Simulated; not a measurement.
Reactions of `CO[Si](F)(S)Cl`.

Computed with an electronic-structure code on PBE0-D4/def2-TZVP structures; ΔE is electronic, products minus reactants. CCSD(T)/CBS adds triple-zeta CCSD(T) − MP2 to the extrapolated MP2 energy (def2 sets, frozen cores). This one scheme is used for every species, atoms too. Functionals use def2-TZVPP. Open shells (•) are unrestricted, without spin–orbit coupling. Spin–orbit coupling would lower the free atoms: a little for C, Cl, F, O, S, Si. Each species was taken in one conformer, which may not be the lowest.

```json
{"reaction": "`CO[Si](F)(S)Cl` → C• + Cl• + F• + 4 H• + O• + S• + Si•", "r2SCAN-D4 (kJ/mol)": "3825", "HF/CBS(def2) (kJ/mol)": "2773", "ωB97X-V (kJ/mol)": "3823", "CCSD(T)/CBS(def2) (kJ/mol)": "3819"}
{"reaction": "`CO[Si](F)(S)Cl` + NH₃ → `CO[Si](N)(F)Cl` + H₂S", "r2SCAN-D4 (kJ/mol)": "-10", "HF/CBS(def2) (kJ/mol)": "-31", "ωB97X-V (kJ/mol)": "-14", "CCSD(T)/CBS(def2) (kJ/mol)": "-12"}
{"reaction": "`CO[Si](F)(S)Cl` + HCl → `CO[Si](F)(Cl)Cl` + H₂S", "r2SCAN-D4 (kJ/mol)": "-36", "HF/CBS(def2) (kJ/mol)": "-49", "ωB97X-V (kJ/mol)": "-38", "CCSD(T)/CBS(def2) (kJ/mol)": "-36"}
{"reaction": "`CO[Si](F)(S)Cl` + CH₄ → `C[Si](F)(S)Cl` + CH₃OH", "r2SCAN-D4 (kJ/mol)": "110", "HF/CBS(def2) (kJ/mol)": "120", "ωB97X-V (kJ/mol)": "108", "CCSD(T)/CBS(def2) (kJ/mol)": "108"}
{"reaction": "`CO[Si](F)(S)Cl` + HCl → `F[Si](S)(Cl)Cl` + CH₃OH", "r2SCAN-D4 (kJ/mol)": "19", "HF/CBS(def2) (kJ/mol)": "29", "ωB97X-V (kJ/mol)": "21", "CCSD(T)/CBS(def2) (kJ/mol)": "22"}
{"reaction": "`CO[Si](F)(S)Cl` → F• + `CO[Si](S)Cl`•", "r2SCAN-D4 (kJ/mol)": "648", "HF/CBS(def2) (kJ/mol)": "513", "ωB97X-V (kJ/mol)": "664", "CCSD(T)/CBS(def2) (kJ/mol)": "675"}
{"reaction": "`CO[Si](F)(S)Cl` + CH₃OH → `CO[Si](S)(Cl)OC` + H–F", "r2SCAN-D4 (kJ/mol)": "36", "HF/CBS(def2) (kJ/mol)": "45", "ωB97X-V (kJ/mol)": "33", "CCSD(T)/CBS(def2) (kJ/mol)": "29"}
{"reaction": "`CO[Si](F)(S)Cl` + H–F → `F[Si](F)(S)Cl` + CH₃OH", "r2SCAN-D4 (kJ/mol)": "-32", "HF/CBS(def2) (kJ/mol)": "-40", "ωB97X-V (kJ/mol)": "-30", "CCSD(T)/CBS(def2) (kJ/mol)": "-26"}
```

Largest T1 diagnostic: 0.014, for `CO[Si](S)Cl`•.

Wall times of runs on species here (2 to 14 atoms): PBE0-D4/def2-TZVPP single point (14 runs), 0.15 to 15 s each on 2 to 4 threads, plus one NVIDIA H100 GPU for 2 of the runs; PBE0-D4/def2-TZVP relaxation (14 runs), 0.6 s to 1.9 min each on 2 to 4 threads, plus one NVIDIA H100 GPU for 3 of the runs. They ran on AMD EPYC 7R13 or Arm Neoverse V2 (where recorded). Some hosts and some GPUs were shared, so the times are rough. The program was a development build.
